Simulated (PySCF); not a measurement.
Caution: the highest occupied level lies above zero, a sign of self-interaction error and of too few diffuse functions.

Z-matrix (Å, degrees):
```
C
O 1 1.2396
H 1 1.1375 2 116.45
Al 1 1.9819 3 107.87 2 -180.00
H 4 1.6367 1 110.56 3 0.00
```
Charge -1, spin multiplicity 3.

### Question
What is the computed highest occupied spin orbital and total energy (PySCF 2.14.0 with B3LYP-D3(BJ)/def2-TZVPD)?

### Answer

* **highest occupied spin orbital**: 0.72 eV
* **total energy**: -356.9998 Ha
